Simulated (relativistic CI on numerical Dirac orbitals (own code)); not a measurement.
# Line list: Electric-dipole lines, Cf⁸⁷⁺

Calculated at this level of theory: Dirac-Coulomb-Breit CI, orbitals from a KLI potential per configuration, a model potential for QED, unscaled Slater integrals (own radial code, finite nucleus).

Configuration list (outside the closed core [Ne]): 3s, 3p, 3d, 4s, 4p, 4d, 4f, 5s, 5p, 5d, 5f, 5g, 6s, 6p, 6d, 7s, 7p. Levels of other configurations are missing.

```
λ vac (Å)           Lower           Upper   A (s⁻¹)  E lower (Ry)  E upper (Ry)
   1.5069   3p ²P°3/2 [3]   5d ²D5/2 [17]  2.16e+14       128.213       732.937
   1.5522    3d ²D3/2 [4]  5f ²F°5/2 [18]  2.96e+14       147.634       734.716
   1.6078    3d ²D5/2 [5]  5f ²F°7/2 [19]  2.90e+14       170.155       736.933
   1.7335   3p ²P°1/2 [2]    4d ²D3/2 [9]  2.78e+14        18.753       544.438
   2.1394   3p ²P°3/2 [3]   4d ²D5/2 [10]  4.13e+14       128.213       554.167
   2.2221    3d ²D3/2 [4]  4f ²F°5/2 [11]  8.32e+14       147.634       557.721
   2.3254    3d ²D5/2 [5]  4f ²F°7/2 [12]  8.43e+14       170.155       562.028
   2.5562   3p ²P°3/2 [3]    4s ²S1/2 [6]  2.32e+14       128.213       484.699
   4.6530   4p ²P°3/2 [8]   5d ²D5/2 [17]  8.11e+13       537.094       732.937
   4.7891    4d ²D3/2 [9]  5f ²F°5/2 [18]  1.46e+14       544.438       734.716
   4.9860   4d ²D5/2 [10]  5f ²F°7/2 [19]  1.55e+14       554.167       736.933
   5.0782  4f ²F°5/2 [11]   5g ²G7/2 [20]  2.52e+14       557.721       737.169
   5.1646  4f ²F°7/2 [12]   5g ²G9/2 [21]  2.55e+14       562.028       738.474
   5.6586   4p ²P°3/2 [8]   5s ²S1/2 [13]  7.48e+13       537.094       698.136
   7.0706   3p ²P°1/2 [2]    3d ²D3/2 [4]  2.21e+13        18.753       147.634
   7.1075    3s ²S1/2 [1]   3p ²P°3/2 [3]  3.01e+13         0.000       128.213
   8.6183  5p ²P°3/2 [15]   6d ²D5/2 [26]  2.32e+13       724.343       830.079
   10.607  5p ²P°3/2 [15]   6s ²S1/2 [22]  2.92e+13       724.343       810.254
   17.392    4s ²S1/2 [6]   4p ²P°3/2 [8]  7.12e+12       484.699       537.094
   17.487   4p ²P°1/2 [7]    4d ²D3/2 [9]  6.24e+12       492.325       544.438
   17.837  6p ²P°3/2 [24]   7s ²S1/2 [27]  1.32e+13       825.158       876.247
   21.727   3p ²P°3/2 [3]    3d ²D5/2 [5]  9.74e+11       128.213       170.155
   34.773   5s ²S1/2 [13]  5p ²P°3/2 [15]  2.29e+12       698.136       724.343
   35.037  5p ²P°1/2 [14]   5d ²D3/2 [16]  2.13e+12       701.918       727.926
   53.375   4p ²P°3/2 [8]   4d ²D5/2 [10]  2.82e+11       537.094       554.167
   61.141   6s ²S1/2 [22]  6p ²P°3/2 [24]  9.00e+11       810.254       825.158
   61.625  6p ²P°1/2 [23]   6d ²D3/2 [25]  8.62e+11       812.390       827.177
   98.388   7s ²S1/2 [27]  7p ²P°3/2 [29]  4.07e+11       876.247       885.509
   106.03  5p ²P°3/2 [15]   5d ²D5/2 [17]  9.89e+10       724.343       732.937
   185.19  6p ²P°3/2 [24]   6d ²D5/2 [26]  4.09e+10       825.158       830.079
```

Terms are leading LS components. Brackets give the number of a level in order of energy, since labels repeat. The list gives strong lines, with weight on those to low levels, without lines whose two gauges differ by over a factor of 2.5. Levels whose partners in the same complex of configurations lie outside the list can be far off, and so can their lines. Rates are taken at the computed energies, electric ones in the length gauge.

At this charge energies of transitions that change n are usually good to better than 1 %, and those within a shell (Δn = 0) to a few per cent.

Q: From the table, what is the radiative lifetime of 5d ²D5/2?

A: The listed rates from this level add up to about 2.97e+14 s⁻¹, 98 % of its decay; with all channels τ = 3.29e-15 s.

Time and hardware: the run behind this took 0.98 s on one thread (processor not recorded).
